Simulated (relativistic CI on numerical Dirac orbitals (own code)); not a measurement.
**Electric-dipole transitions in Rn⁴⁴⁺**

Method of calculation: Dirac-Coulomb-Breit CI, orbitals from a KLI potential per configuration, QED by a radiative potential, unscaled Slater integrals (own radial code, finite nucleus).

CI space (outside the closed core [Ar] 3d10): 4s2.4p6.4d6, 4s2.4p6.4d5.4f, 4s2.4p5.4d7, 4s.4p6.4d7, 4s2.4p5.4d6.4f, 4s.4p6.4d6.4f, 4s2.4p6.4d5.5s, 4s2.4p6.4d4.4f.5s, 4s2.4p6.4d5.5d, 4s.4p6.4d6.5s, 4s2.4p6.4d5.6s, 4p6.4d8, 4p5.4d9, 4p5.4d8.4f, 4s2.4p6.4d4.5s2, 4s2.4p6.4d3.4f.5s2, 4s2.4p5.4d4.4f.5s2, 4s.4p6.4d4.4f.5s2. Double excitations out of closed p, d and f shells are left out; levels of such configurations are missing from the list, as are those of other unlisted configurations, and high levels can miss mixing partners.

```
λ vac (nm)                 Lower                       Upper   A (s⁻¹)  E lower (10³ cm⁻¹)  E upper (10³ cm⁻¹)
    3.6427  4s2.4p6.4d6 3F_4 [1]  4s2.4p6.4d5.4f 3F°_4 [253]  7.79e+11                 0.0              2745.2
    3.6675  4s2.4p6.4d6 5D_4 [5]  4s2.4p6.4d5.4f 3F°_4 [384]  1.43e+12               291.1              3017.8
    3.6792  4s2.4p6.4d6 5D_3 [4]  4s2.4p6.4d5.4f 5D°_2 [379]  4.81e+12               285.8              3003.8
    3.6881  4s2.4p6.4d6 5D_3 [4]  4s2.4p6.4d5.4f 5F°_3 [376]  2.97e+12               285.8              2997.2
    3.6895  4s2.4p6.4d6 3P_2 [2]  4s2.4p6.4d5.4f 3S°_1 [248]  5.14e+12                32.4              2742.8
    3.6904  4s2.4p6.4d6 3F_4 [1]  4s2.4p6.4d5.4f 3F°_4 [229]  4.42e+12                 0.0              2709.7
    3.6942  4s2.4p6.4d6 3P_2 [2]  4s2.4p6.4d5.4f 3D°_3 [246]  3.21e+12                32.4              2739.4
    3.6943  4s2.4p6.4d6 5D_1 [6]  4s2.4p6.4d5.4f 3F°_2 [383]  2.33e+12               307.6              3014.5
    3.6956  4s2.4p6.4d6 3F_4 [1]  4s2.4p6.4d5.4f 3D°_3 [226]  4.84e+12                 0.0              2705.9
    3.7006  4s2.4p6.4d6 3P_2 [2]  4s2.4p6.4d5.4f 3P°_2 [244]  3.11e+12                32.4              2734.7
    3.7009  4s2.4p6.4d6 5D_4 [5]  4s2.4p6.4d5.4f 5D°_3 [374]  3.26e+12               291.1              2993.2
    3.7012  4s2.4p6.4d6 3G_5 [7]  4s2.4p6.4d5.4f 3H°_6 [392]  3.20e+12               324.8              3026.6
    3.7016  4s2.4p6.4d6 3H_6 [8]  4s2.4p6.4d5.4f 3H°_6 [392]  2.24e+12               325.1              3026.6
    3.7023  4s2.4p6.4d6 3P_2 [2]  4s2.4p6.4d5.4f 3F°_3 [243]  1.04e+12                32.4              2733.5
    3.7044  4s2.4p6.4d6 3F_4 [1]  4s2.4p6.4d5.4f 3G°_5 [223]  3.76e+12                 0.0              2699.5
    3.7044  4s2.4p6.4d6 3P_0 [3]  4s2.4p6.4d5.4f 3D°_1 [289]  2.90e+12               114.2              2813.7
    3.7062  4s2.4p6.4d6 3H_6 [8]  4s2.4p6.4d5.4f 3I°_7 [390]  5.11e+12               325.1              3023.3
    3.7092  4s2.4p6.4d6 3G_5 [7]  4s2.4p6.4d5.4f 3G°_5 [388]  3.63e+12               324.8              3020.8
    3.7097  4s2.4p6.4d6 3H_6 [8]  4s2.4p6.4d5.4f 3G°_5 [388]  1.12e+12               325.1              3020.8
    3.7116  4s2.4p6.4d6 3P_2 [2]  4s2.4p6.4d5.4f 3D°_2 [239]  1.79e+12                32.4              2726.7
    3.7133  4s2.4p6.4d6 3G_5 [7]  4s2.4p6.4d5.4f 3F°_4 [384]  1.96e+12               324.8              3017.8
    3.7140  4s2.4p6.4d6 5D_3 [4]  4s2.4p6.4d5.4f 5F°_4 [364]  2.19e+12               285.8              2978.3
    3.7179  4s2.4p6.4d6 3F_4 [1]  4s2.4p6.4d5.4f 3G°_5 [217]  1.06e+12                 0.0              2689.7
    3.7197  4s2.4p6.4d6 3F_2 [9]  4s2.4p6.4d5.4f 3D°_3 [400]  1.80e+12               354.6              3043.0
    3.7214  4s2.4p6.4d6 5D_4 [5]  4s2.4p6.4d5.4f 5F°_4 [364]  1.41e+12               291.1              2978.3
    3.7292  4s2.4p6.4d6 5D_4 [5]  4s2.4p6.4d5.4f 5F°_5 [362]  3.64e+12               291.1              2972.6
    3.7511  4s2.4p6.4d6 3G_5 [7]  4s2.4p6.4d5.4f 3H°_6 [373]  1.19e+12               324.8              2990.7
    3.7516  4s2.4p6.4d6 3H_6 [8]  4s2.4p6.4d5.4f 3H°_6 [373]  2.30e+12               325.1              2990.7
    3.7618  4s2.4p6.4d6 5D_3 [4]  4s2.4p6.4d5.4f 3F°_3 [354]  1.20e+12               285.8              2944.1
    3.7771  4s2.4p6.4d6 3H_6 [8]  4s2.4p6.4d5.4f 5F°_5 [362]  9.94e+11               325.1              2972.6
```

Terms are leading LS components. Brackets give the number of a level in order of energy, since labels repeat. The list gives strong lines, with weight on those to low levels, without lines whose two gauges differ by over a factor of 2.5, among the lowest 400 of 8057 levels, so that lines to higher ones, which can be the strongest, are missing. Levels whose partners in the same complex of configurations lie outside the list can be far off, and so can their lines. Rates are taken at the computed energies, electric ones in the length gauge.

At this charge energies of transitions that change n are usually good to better than 1 %, and those within a shell (Δn = 0) to a few per cent.

LS names give the leading component of a level, which can be under half, so a name can repeat, a term be missing and a line seem to break the LS rules.

Time and hardware: the calculation behind this needed 7.1 s of wall time on one thread of Intel Xeon 6975P-C (Granite Rapids). The host was shared with other jobs.
